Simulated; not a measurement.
An input meant for Rb₂F (charge 0, doublet; atoms displaced at random, 0.08 Å in each coordinate).

```yaml
crystal:
  periodic: [false, false, false]
  atoms:
    - {symbol: Rb, position_ang: [1.177964, -1.843708, -0.110100]}
    - {symbol: Rb, position_ang: [-0.504729, 2.145966, -0.045302]}
    - {symbol: F, position_ang: [-0.727043, -0.236788, -0.224211]}
basis:
  gaussian: {orbitals: def2-SVPD}
magnetization: {spin_polarized: true, initial_magnetization: 1}
hamiltonian: {xc: {name: HF}}
correlation: {active_space: {window: {electrons: 3, orbitals: 2}}}
scf: {omitted_lower_state_checks: [starts]}
```

```sh
$ dft run in.yaml --threads 4 --pin off --events-out ev --progress --plain --max-ram 3916MiB
```

Shortened log:

```
Error: invalid value for `correlation.active_space`: it starts from restricted Hartree–Fock orbitals; set hamiltonian.xc: hf without magnetization.spin_polarized
```

In the def2 sets Rb takes a core potential; there is no spin–orbit coupling.

Run time: the calculation behind this (3 atoms in its input) lasted 0.05 s of wall time on 4 threads of Arm Neoverse V2. The host was shared, and the program was a development build.
